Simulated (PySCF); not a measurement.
Isomers of C3H11B2N, one conformer each; single-point electronic energies without zero-point terms and without any empirical dispersion term.

Computed with PySCF at PBE0/pcSseg-1, non-relativistic, each on one gas-phase PBE0-D3(BJ)/def2-SVP geometry that isn't relaxed in the solvent. The solvent is an IEF-PCM continuum (van der Waals radii × 1.2). Specific hydrogen bonds and non-electrostatic terms are outside this model.

| isomer | relative energy, gas (kJ/mol) | dipole (D) |
| --- | --- | --- |
| `CBNB(C)C` | 0.0 | 0.92 |
| `BNBC(C)C` | 109.3 | 1.53 |
| `CBCBNC` | 158.7 | 1.75 |
| `BN(B)C(C)C` | 166.9 | 1.72 |
| `BCBN(C)C` | 234.3 | 2.33 |

**Question.** How do the relative energies look in chloroform (ε = 4.711)?

**Answer.** 
| isomer | relative energy, solvent (kJ/mol) | E(solvent) − E(gas) (kJ/mol) | dipole in solvent (D) |
| --- | --- | --- | --- |
| `CBNB(C)C` | 0.0 | -5.4 | 1.17 |
| `BNBC(C)C` | 108.9 | -5.8 | 1.88 |
| `CBCBNC` | 156.3 | -7.9 | 2.06 |
| `BN(B)C(C)C` | 168.7 | -3.5 | 2.05 |
| `BCBN(C)C` | 233.7 | -6.0 | 2.81 |

The order is unchanged. Conformers: `[CH3:1][BH:2][NH:3][B:4]([CH3:5])[CH3:6]` with C1–B2–N3–B4 -179°; `[BH2:1][NH:2][BH:3][CH:4]([CH3:5])[CH3:6]` with B1–N2–B3–C4 179°, N2–B3–C4–C5 125°; `[CH3:1][BH:2][CH2:3][BH:4][NH:5][CH3:6]` with C1–B2–C3–B4 -85°, B2–C3–B4–N5 -92°, C3–B4–N5–C6 179°; `[BH2:1][N:2]([BH2:3])[CH:4]([CH3:5])[CH3:6]` with B1–N2–C4–C5 118°; `[BH2:1][CH2:2][BH:3][N:4]([CH3:5])[CH3:6]` with H–B1–C2–B3 -81° and 94°, B1–C2–B3–N4 -83°. `CBCBNC` gains most from the continuum, while `BCBN(C)C` has the largest gas-phase dipole. The gains span 4.4 kJ/mol, the gas-phase energies 234.3 kJ/mol.

Timing: 10 timed runs behind this (PBE0/pcSseg-1 NMR shielding; inputs of 17 atoms) needed 12 to 17 s of wall time each (median 15 s), on one thread of Arm Neoverse V1 or Arm Neoverse V2. The hosts were shared, so the times are rough.
